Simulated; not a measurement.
Species: Ne3+. Configuration: [He] 2s2 2p3 (the NIST ground configuration).

Method: scalar-relativistic Kohn-Sham, Wu-Cohen GGA, spin-polarised, spherical densities, finite nucleus; open shells are filled with parallel spins first; Fermi nuclear charge, rms radius 3.0055 fm; computed with a radial shooting solver on a logarithmic mesh with Libxc functionals.

Energy parts (Ry):
total: -248.41282
kinetic: 248.59606
electron-nucleus: -563.16850
Hartree: 87.04962
exchange-correlation: -20.88999

Orbitals (lengths in bohr, moments of r in powers of bohr; r(max) is where P^2 peaks; r(90%) holds 90 % of the orbital's charge):
orbital,occ.,eigenvalue (Ry),r(90%),<r^2>,<r>,r(max)
1s up,1,-67.19246,0.283,0.03376,0.1582,0.1028
1s down,1,-66.90557,0.282,0.03346,0.1576,0.1026
2s up,1,-7.80156,1.23,0.7392,0.7893,0.6428
2s down,1,-7.17894,1.27,0.7799,0.8095,0.6524
2p up,3,-6.15658,1.23,0.6866,0.7433,0.5542
2p down,0,-5.48657,1.30,0.7528,0.7754,0.5696

The highest occupied level is 2p up at -83.765 eV. The density falls to 0.001 e/bohr^3 at r = 2.16 bohr. Spin moment in Bohr magnetons: 3. The spin density at the nucleus is -0.350 e/bohr^3 (1s -1.779, 2s 1.428). For comparison, the ionisation energy in NIST's Atomic Spectra Database is 97.190 eV (semi-empirical). In exact Kohn-Sham theory the highest level is minus the ionisation energy, but local and semilocal functionals leave it too shallow, through self-interaction and a potential that decays too fast; potentials with the right tail come closer. The electron density at the nucleus is 656.1 e/bohr^3 (large components only). Summed over all electrons, <r^2> = 3.646 bohr^2, which gives a Langevin (diamagnetic) susceptibility term of -2.89 x 10^-6 cm^3/mol.

Timing: the calculation behind this took 0.06 s (wall time) on one thread (processor not recorded).
